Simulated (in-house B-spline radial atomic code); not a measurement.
Orbital energies and mean radii along the 15-electron series, configuration [Ne] 3s2 3p3. The effective charge is n√(-2ε), a non-relativistic measure. Computed with an all-electron radial atomic-structure program (B-spline basis): non-relativistic Hartree-Fock, average of the configuration, point nuclei.

For ions that NIST doesn't list, the configuration is carried over from the isoelectronic series.

This level leaves out relativity, spin-orbit splitting included, which matters for heavy ions.

| ion | Z | energy of 3p (Eh) | mean radius of 3p (bohr) | energy of 2p (Eh) | mean radius of 2p (bohr) | energy of 1s (Eh) | mean radius of 1s (bohr) | effective charge of 3p |
| --- | --- | --- | --- | --- | --- | --- | --- | --- |
| Db90+ | 105 | -491.82 | 0.1291 | -1167.46 | 0.049833 | -5214.51 | 0.014382 | 94.089 |
| Sg91+ | 106 | -502.34 | 0.12777 | -1191.76 | 0.049341 | -5317.06 | 0.014245 | 95.09 |
| Bh92+ | 107 | -512.97 | 0.12648 | -1216.3 | 0.048859 | -5420.62 | 0.014111 | 96.091 |
| Hs93+ | 108 | ? | ? | ? | ? | ? | ? | ? |
| Mt94+ | 109 | ? | ? | ? | ? | ? | ? | ? |
| Ds95+ | 110 | -545.53 | 0.12275 | -1291.43 | 0.047467 | -5737.3 | 0.013724 | 99.094 |
| Rg96+ | 111 | -556.61 | 0.12156 | -1316.97 | 0.047021 | -5844.85 | 0.0136 | 100.09 |
| Cn97+ | 112 | -567.8 | 0.12038 | -1342.77 | 0.046583 | -5953.41 | 0.013478 | 101.1 |
| Fl99+ | 114 | -590.51 | 0.11811 | -1395.1 | 0.045731 | -6173.53 | 0.01324 | 103.1 |
| Mc100+ | 115 | ? | ? | ? | ? | ? | ? | ? |
| Lv101+ | 116 | -613.66 | 0.11591 | -1448.44 | 0.044909 | -6397.64 | 0.01301 | 105.1 |
| Ts102+ | 117 | -625.4 | 0.11485 | -1475.48 | 0.044509 | -6511.2 | 0.012898 | 106.1 |
| Og103+ | 118 | -637.26 | 0.1138 | -1502.77 | 0.044117 | -6625.76 | 0.012788 | 107.1 |

(1) Fill in the row of Hs93+.

(2) Fill in the row of Mt94+.

(3) Fill in the row of Mc100+.

(4) How does the screening of 3p change?

Results:

(1) energy of 3p (Eh): -523.71; mean radius of 3p (bohr): 0.12521; energy of 2p (Eh): -1241.09; mean radius of 2p (bohr): 0.048386; energy of 1s (Eh): -5525.18; mean radius of 1s (bohr): 0.01398; effective charge of 3p: 97.092.

(2) energy of 3p (Eh): -534.57; mean radius of 3p (bohr): 0.12397; energy of 2p (Eh): -1266.14; mean radius of 2p (bohr): 0.047922; energy of 1s (Eh): -5630.74; mean radius of 1s (bohr): 0.013851; effective charge of 3p: 98.093.

(3) energy of 3p (Eh): -602.03; mean radius of 3p (bohr): 0.117; energy of 2p (Eh): -1421.64; mean radius of 2p (bohr): 0.045316; energy of 1s (Eh): -6285.09; mean radius of 1s (bohr): 0.013124; effective charge of 3p: 104.1.

(4) Z less the effective charge goes from 10.91 at Z = 105 to 10.90 at Z = 118.

Cost: 13 timed runs behind this took 0.02 to 0.04 s of wall time each (median 0.04 s), on one thread (processor not recorded).
